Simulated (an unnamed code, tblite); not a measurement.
(GaE)3 ring: gap (eV) at several levels, gas phase, relaxed structures; the unnamed code, xTB through tblite. The structures are stationary points that may keep the symmetry of their start.

```tsv
species	state	geometry	GFN1-xTB	GFN2-xTB	PBE-D4/def2-TZVP	r2SCAN-D4/def2-TZVP	r2SCANh-D4/def2-TZVP	PBE0-D4/def2-SVP
(ClGaO)3 ring (Ga3Cl3O3)	singlet	PBE-D4/def2-SVP	5.41	2.94	4.37	4.96	5.85	6.73
(HGaPH)3 ring (Ga3P3H6)	singlet	PBE0-D4/def2-SVP	4.17	3.33	2.89	3.24	3.85	4.59
(ClGaNMe)3 ring (C3H9Cl3Ga3N3)	singlet	PBE-D4/def2-SVP	3.58	1.93	3.48	3.96	4.75	5.73
```

Over the 3 species that have every level, the mean is 4.39 at GFN1-xTB, 2.73 at GFN2-xTB, 3.58 at PBE-D4/def2-TZVP, 4.05 at r2SCAN-D4/def2-TZVP, 4.82 at r2SCANh-D4/def2-TZVP, 5.68 at PBE0-D4/def2-SVP. Orbital gaps grow with the share of exact exchange and aren't one observable across functionals.

Hardware: 44 timed runs behind this, on 1 to 4 threads of AMD EPYC 7R13 or Intel Xeon at 2.7 GHz, plus one NVIDIA H100 GPU for 12 of the runs. Shared hosts and GPUs; development build of the unnamed code.
